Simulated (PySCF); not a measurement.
**Relative stability**

Two relaxed structures of C2H3NSi, closed shell (PBE0-D4/def2-TZVP; forces vanish, vibrations not checked).

A:

C1  (-0.108, -0.001, 0.015)
C2  (0.261, 1.083, -0.549)
N3  (0.497, 2.155, -1.091)
Si4  (-0.564, -1.424, 0.751)
H5  (1.462, 2.371, -1.315)
H6  (-1.966, -1.751, 1.083)
H7  (0.398, -2.478, 1.134)
(Å)

B:

C1  (0.963, 1.795, -0.974)
C2  (0.671, 0.748, -0.438)
N3  (0.421, -0.388, 0.135)
Si4  (-0.736, -1.306, 0.714)
H5  (1.217, 2.713, -1.443)
H6  (-2.187, -0.993, 0.740)
H7  (-0.354, -2.605, 1.289)
(Å)

PySCF 2.14 with density fitting (its default auxiliary sets; JK sets also for MP2 and CCSD(T)); basis: def2-TZVPP; cores frozen in the correlated methods. B3LYP uses VWN-RPA correlation.

Q: Which structure is lower at CCSD(T), and by how much? (To be estimated.)

A: The calculation gives: A, by 2.00 kcal/mol (electronic energy, against the other). By their contacts, A is C₂H₃NSi (N=C=C=[SiH2]) and B is C₂H₃NSi (C#CN=[SiH2]).

Q: Do the other methods give the same order? (A judgement: the text doesn't fix the answer.)

A: The calculation gives: Not all: HF gives the other order.

| method | E(B) − E(A) (kcal/mol) |
| --- | --- |
| PBE-D4 | 5.86 |
| r2SCAN-D4 | 5.86 |
| PBE0-D4 | 4.60 |
| B3LYP-D4 | 3.11 |
| wB97M-V | 2.30 |
| HF | -0.03 |
| MP2 | 0.39 |
| CCSD | 0.66 |
| CCSD(T) | 2.00 |

No T1 diagnostic of these runs exceeds 0.020. The restricted Hartree–Fock reference is unstable towards an unrestricted one at one or more of these structures.

For scale, one of the runs: CCSD(T)/def2-TZVPP, 177 basis functions, launched by `OMP_NUM_THREADS=2 python run.py`. The run took 3.2 min on 2 CPU threads of an AMD EPYC 7B13 (shared host), with 1.6 GiB of host memory at its peak.
